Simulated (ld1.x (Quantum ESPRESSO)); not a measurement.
# PBE PAW dataset for ytterbium, scalar-relativistic all-electron reference.

Yb, PAW, made with ld1.x (Quantum ESPRESSO) 7.5 (PBE, scalar-relativistic). Core [Kr] 4d10, reference 4f14 5s2 5p6 5d0 6s1.75 6p0.25. Waves: 5s (bound): rcut 1.55, rcutus 1.75 bohr; 6s (bound): rcut 1.55, rcutus 1.75 bohr; 5p (bound): rcut 2.05, rcutus 2.25 bohr; 6p (bound): rcut 2.05, rcutus 2.25 bohr; 5d (bound, empty): rcut 1.70, rcutus 2.35 bohr; 5d channel at 5.1 Ry: rcut 1.70, rcutus 2.35 bohr; 4f (bound): rcut 1.05, rcutus 1.20 bohr; 4f channel at 0.25 Ry: rcut 1.05, rcutus 1.20 bohr. Local part: all-electron potential smoothed inside 1.00 bohr (lloc = -1). Core correction: Bessel-smoothed model core inside 1.10 bohr. Augmentation charge: BESSEL, radius 1.05 bohr.

What the tests gave:

- Configuration tests: test run stopped at test 1 of 7 (negative rho)
- Lowest eigenvalue of the overlap operator: -0.41 (p channel); it is negative, so in a basis up to 400 Ry S is not positive definite and the file is unfit for use

The ghost test of this file was not conclusive. Its overlap operator is not positive definite in a basis up to 400 Ry (lowest eigenvalue s -0.21, p -0.41), so the file is unfit for use: the generalised eigenproblem breaks down once the basis is large enough, and its test numbers describe a broken file.

Generation and tests took about 5.2 s on one core of a shared server CPU.
